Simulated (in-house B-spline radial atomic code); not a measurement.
Whole-atom quantities along the 25-electron series, configuration [Ar] 3d7. Breit and QED terms are first order and not part of the total energy; the density at the nucleus is averaged over the nuclear charge. Computed with a radial B-spline atomic code at the basis-set limit: Dirac-Hartree-Fock, average of the configuration, finite nuclei.

```json
{"ion": "Re50+", "Z": "75", "E/Z² (Eh)": "-2.605", "Σ<r²> (bohr²)": "0.611", "n(0)/Z³ (bohr⁻³)": "3.341", "Lamb diamagnetic shielding (ppm)": "7947.93", "repulsion over attraction": "0.064218", "Breit energy (eV)": "444.42", "self-energy (eV)": "398.63", "vacuum polarisation (eV)": "-73.033", "Dirac less non-relativistic energy (Eh)": "-899.22"}
{"ion": "Os51+", "Z": "76", "E/Z² (Eh)": "?", "Σ<r²> (bohr²)": "?", "n(0)/Z³ (bohr⁻³)": "?", "Lamb diamagnetic shielding (ppm)": "?", "repulsion over attraction": "?", "Breit energy (eV)": "?", "self-energy (eV)": "?", "vacuum polarisation (eV)": "?", "Dirac less non-relativistic energy (Eh)": "?"}
{"ion": "Ir52+", "Z": "77", "E/Z² (Eh)": "-2.6252", "Σ<r²> (bohr²)": "0.57099", "n(0)/Z³ (bohr⁻³)": "3.6168", "Lamb diamagnetic shielding (ppm)": "8246.53", "repulsion over attraction": "0.062374", "Breit energy (eV)": "485.6", "self-energy (eV)": "441.38", "vacuum polarisation (eV)": "-83.246", "Dirac less non-relativistic energy (Eh)": "-1012.31"}
{"ion": "Pt53+", "Z": "78", "E/Z² (Eh)": "-2.6354", "Σ<r²> (bohr²)": "0.55234", "n(0)/Z³ (bohr⁻³)": "3.7641", "Lamb diamagnetic shielding (ppm)": "8398.85", "repulsion over attraction": "0.061479", "Breit energy (eV)": "507.21", "self-energy (eV)": "464.17", "vacuum polarisation (eV)": "-88.83", "Dirac less non-relativistic energy (Eh)": "-1073.06"}
{"ion": "Au54+", "Z": "79", "E/Z² (Eh)": "-2.6456", "Σ<r²> (bohr²)": "0.53453", "n(0)/Z³ (bohr⁻³)": "3.9231", "Lamb diamagnetic shielding (ppm)": "8553.33", "repulsion over attraction": "0.060602", "Breit energy (eV)": "529.53", "self-energy (eV)": "487.97", "vacuum polarisation (eV)": "-94.765", "Dirac less non-relativistic energy (Eh)": "-1136.8"}
{"ion": "Hg55+", "Z": "80", "E/Z² (Eh)": "?", "Σ<r²> (bohr²)": "?", "n(0)/Z³ (bohr⁻³)": "?", "Lamb diamagnetic shielding (ppm)": "?", "repulsion over attraction": "?", "Breit energy (eV)": "?", "self-energy (eV)": "?", "vacuum polarisation (eV)": "?", "Dirac less non-relativistic energy (Eh)": "?"}
{"ion": "Tl56+", "Z": "81", "E/Z² (Eh)": "-2.6662", "Σ<r²> (bohr²)": "0.50121", "n(0)/Z³ (bohr⁻³)": "4.2622", "Lamb diamagnetic shielding (ppm)": "8869.01", "repulsion over attraction": "0.058894", "Breit energy (eV)": "576.37", "self-energy (eV)": "538.74", "vacuum polarisation (eV)": "-107.76", "Dirac less non-relativistic energy (Eh)": "-1273.65"}
{"ion": "Pb57+", "Z": "82", "E/Z² (Eh)": "-2.6765", "Σ<r²> (bohr²)": "0.48562", "n(0)/Z³ (bohr⁻³)": "4.4438", "Lamb diamagnetic shielding (ppm)": "9030.4", "repulsion over attraction": "0.058064", "Breit energy (eV)": "600.92", "self-energy (eV)": "565.81", "vacuum polarisation (eV)": "-114.86", "Dirac less non-relativistic energy (Eh)": "-1347.03"}
{"ion": "Bi58+", "Z": "83", "E/Z² (Eh)": "-2.6869", "Σ<r²> (bohr²)": "0.47068", "n(0)/Z³ (bohr⁻³)": "4.6374", "Lamb diamagnetic shielding (ppm)": "9194.31", "repulsion over attraction": "0.057248", "Breit energy (eV)": "626.25", "self-energy (eV)": "594.06", "vacuum polarisation (eV)": "-122.41", "Dirac less non-relativistic energy (Eh)": "-1423.9"}
{"ion": "Po59+", "Z": "84", "E/Z² (Eh)": "-2.6973", "Σ<r²> (bohr²)": "0.45637", "n(0)/Z³ (bohr⁻³)": "4.8332", "Lamb diamagnetic shielding (ppm)": "9360.77", "repulsion over attraction": "0.056446", "Breit energy (eV)": "652.39", "self-energy (eV)": "623.55", "vacuum polarisation (eV)": "-130.42", "Dirac less non-relativistic energy (Eh)": "-1504.36"}
{"ion": "At60+", "Z": "85", "E/Z² (Eh)": "-2.7079", "Σ<r²> (bohr²)": "0.44264", "n(0)/Z³ (bohr⁻³)": "5.0673", "Lamb diamagnetic shielding (ppm)": "9530.17", "repulsion over attraction": "0.055657", "Breit energy (eV)": "679.37", "self-energy (eV)": "654.32", "vacuum polarisation (eV)": "-138.98", "Dirac less non-relativistic energy (Eh)": "-1588.73"}
{"ion": "Rn61+", "Z": "86", "E/Z² (Eh)": "-2.7185", "Σ<r²> (bohr²)": "0.42946", "n(0)/Z³ (bohr⁻³)": "5.2363", "Lamb diamagnetic shielding (ppm)": "9701.79", "repulsion over attraction": "0.054883", "Breit energy (eV)": "707.16", "self-energy (eV)": "686.4", "vacuum polarisation (eV)": "-147.92", "Dirac less non-relativistic energy (Eh)": "-1676.63"}
{"ion": "Fr62+", "Z": "87", "E/Z² (Eh)": "-2.7292", "Σ<r²> (bohr²)": "0.41681", "n(0)/Z³ (bohr⁻³)": "5.4821", "Lamb diamagnetic shielding (ppm)": "9876.9", "repulsion over attraction": "0.05412", "Breit energy (eV)": "735.86", "self-energy (eV)": "719.9", "vacuum polarisation (eV)": "-157.56", "Dirac less non-relativistic energy (Eh)": "-1768.96"}
{"ion": "Ra63+", "Z": "88", "E/Z² (Eh)": "-2.74", "Σ<r²> (bohr²)": "0.40466", "n(0)/Z³ (bohr⁻³)": "5.7314", "Lamb diamagnetic shielding (ppm)": "10055", "repulsion over attraction": "0.053368", "Breit energy (eV)": "765.45", "self-energy (eV)": "754.88", "vacuum polarisation (eV)": "-167.78", "Dirac less non-relativistic energy (Eh)": "-1865.51"}
{"ion": "Ac64+", "Z": "89", "E/Z² (Eh)": "-2.7509", "Σ<r²> (bohr²)": "0.39297", "n(0)/Z³ (bohr⁻³)": "6.0377", "Lamb diamagnetic shielding (ppm)": "10236.8", "repulsion over attraction": "0.052625", "Breit energy (eV)": "795.99", "self-energy (eV)": "791.43", "vacuum polarisation (eV)": "-178.76", "Dirac less non-relativistic energy (Eh)": "-1966.75"}
{"ion": "Th65+", "Z": "90", "E/Z² (Eh)": "-2.7619", "Σ<r²> (bohr²)": "0.38174", "n(0)/Z³ (bohr⁻³)": "6.2669", "Lamb diamagnetic shielding (ppm)": "10421.1", "repulsion over attraction": "0.051898", "Breit energy (eV)": "827.42", "self-energy (eV)": "829.58", "vacuum polarisation (eV)": "-190.2", "Dirac less non-relativistic energy (Eh)": "-2072.06"}
{"ion": "Pa66+", "Z": "91", "E/Z² (Eh)": "-2.7731", "Σ<r²> (bohr²)": "0.37092", "n(0)/Z³ (bohr⁻³)": "6.632", "Lamb diamagnetic shielding (ppm)": "10610", "repulsion over attraction": "0.051176", "Breit energy (eV)": "859.92", "self-energy (eV)": "869.46", "vacuum polarisation (eV)": "-202.7", "Dirac less non-relativistic energy (Eh)": "-2182.94"}
{"ion": "U67+", "Z": "92", "E/Z² (Eh)": "?", "Σ<r²> (bohr²)": "?", "n(0)/Z³ (bohr⁻³)": "?", "Lamb diamagnetic shielding (ppm)": "?", "repulsion over attraction": "?", "Breit energy (eV)": "?", "self-energy (eV)": "?", "vacuum polarisation (eV)": "?", "Dirac less non-relativistic energy (Eh)": "?"}
{"ion": "Np68+", "Z": "93", "E/Z² (Eh)": "-2.7958", "Σ<r²> (bohr²)": "0.35048", "n(0)/Z³ (bohr⁻³)": "7.2904", "Lamb diamagnetic shielding (ppm)": "10998.1", "repulsion over attraction": "0.049766", "Breit energy (eV)": "927.89", "self-energy (eV)": "954.74", "vacuum polarisation (eV)": "-229.8", "Dirac less non-relativistic energy (Eh)": "-2419.2"}
{"ion": "Pu69+", "Z": "94", "E/Z² (Eh)": "-2.8073", "Σ<r²> (bohr²)": "0.34082", "n(0)/Z³ (bohr⁻³)": "7.5495", "Lamb diamagnetic shielding (ppm)": "11197.1", "repulsion over attraction": "0.049079", "Breit energy (eV)": "963.4", "self-energy (eV)": "1000.34", "vacuum polarisation (eV)": "-244.36", "Dirac less non-relativistic energy (Eh)": "-2544.72"}
{"ion": "Am70+", "Z": "95", "E/Z² (Eh)": "-2.819", "Σ<r²> (bohr²)": "0.33151", "n(0)/Z³ (bohr⁻³)": "7.9336", "Lamb diamagnetic shielding (ppm)": "11401.4", "repulsion over attraction": "0.048397", "Breit energy (eV)": "1000.09", "self-energy (eV)": "1048.06", "vacuum polarisation (eV)": "-260.21", "Dirac less non-relativistic energy (Eh)": "-2676.64"}
{"ion": "Cm71+", "Z": "96", "E/Z² (Eh)": "-2.8309", "Σ<r²> (bohr²)": "0.32252", "n(0)/Z³ (bohr⁻³)": "8.4314", "Lamb diamagnetic shielding (ppm)": "11611.2", "repulsion over attraction": "0.047718", "Breit energy (eV)": "1038", "self-energy (eV)": "1097.96", "vacuum polarisation (eV)": "-277.42", "Dirac less non-relativistic energy (Eh)": "-2815.14"}
```

(1) Fill in the row of Os51+.

(2) Fill in the row of Hg55+.

(3) Fill in the row of U67+.

(4) With what power of Z does the column «Dirac less non-relativistic energy (Eh)» change over this range?

Results:

(1) E/Z² (Eh): -2.6151; Σ<r²> (bohr²): 0.59052; n(0)/Z³ (bohr⁻³): 3.4691; Lamb diamagnetic shielding (ppm): 8096.21; repulsion over attraction: 0.063287; Breit energy (eV): 464.67; self-energy (eV): 419.55; vacuum polarisation (eV): -77.978; Dirac less non-relativistic energy (Eh): -954.37.

(2) E/Z² (Eh): -2.6559; Σ<r²> (bohr²): 0.5175; n(0)/Z³ (bohr⁻³): 4.0855; Lamb diamagnetic shielding (ppm): 8710; repulsion over attraction: 0.05974; Breit energy (eV): 552.58; self-energy (eV): 512.8; vacuum polarisation (eV): -101.06; Dirac less non-relativistic energy (Eh): -1203.61.

(3) E/Z² (Eh): -2.7843; Σ<r²> (bohr²): 0.36051; n(0)/Z³ (bohr⁻³): 6.8599; Lamb diamagnetic shielding (ppm): 10801.2; repulsion over attraction: 0.05047; Breit energy (eV): 893.32; self-energy (eV): 911.12; vacuum polarisation (eV): -215.56; Dirac less non-relativistic energy (Eh): -2297.85.

(4) A fit of the logarithm of its size against log Z from Z = 75 to 96 has slope 4.62. An unscreened hydrogenic electron would give 4 at low Z; screening and relativity both raise the apparent power.

Cost: 44 timed runs behind this needed 0.03 to 0.92 s of wall time each (median 0.23 s), on one thread (processor not recorded).
